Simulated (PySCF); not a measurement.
## Potential energy of PaS along the bond

Set-up: basis Pa ANO-RCC-VDZP, S ANO-RCC-VDZP; spin-free X2C with a Gaussian nucleus; PySCF 2.14. Energies in eV from Pa (5f2 6d1 7s2) + S in their ground configurations at the same level. State: quartet, about 1.8 electrons in the 5f shell (Mulliken), real f orbitals that mix terms.

```json
{"R (Å)": "2.138", "PBE0": "-5.307", "B3LYP": "-4.822"}
{"R (Å)": "2.233", "PBE0": "-5.855", "B3LYP": "-5.429"}
{"R (Å)": "2.305", "PBE0": "-6.051", "B3LYP": "-5.664"}
{"R (Å)": "2.376", "PBE0": "-6.104", "B3LYP": "-5.755"}
{"R (Å)": "2.447", "PBE0": "-6.047", "B3LYP": "-5.732"}
{"R (Å)": "2.542", "PBE0": "-5.842", "B3LYP": "-5.570"}
{"R (Å)": "2.661", "PBE0": "-5.444", "B3LYP": "-5.223"}
{"R (Å)": "2.804", "PBE0": "-4.848", "B3LYP": "-4.683"}
```

Question: Put a parabola through the three lowest points of the PBE0 curve and estimate Re, k and ωe (reduced mass 28.09 u; 1 eV/Å² = 0.16022 mdyn/Å; ωe = 1302.8·√(k/μ) cm⁻¹).

Answer: Through R = 2.305, 2.376, 2.447 Å the second-order coefficient is 10.9 eV/Å², so Re ≈ 2.375 Å, k ≈ 3.50 mdyn/Å and ωe ≈ 460 cm⁻¹. A polynomial fit of higher order to the unrounded PBE0 energies gives Re = 2.372 Å, k = 3.54 mdyn/Å, ωe = 462 cm⁻¹; anharmonicity and rounding make the difference.

The higher-order fit for each curve: PBE0: Re = 2.372 Å, ωe = 462 cm⁻¹, De = 6.10 eV; B3LYP: Re = 2.395 Å, ωe = 448 cm⁻¹, De = 5.76 eV.

These are scalar-relativistic numbers at best; spin–orbit coupling would shift them, the dissociation energy most. With d or f electrons several states lie close, and the lowest PBE0 determinant need not be the measured ground state.
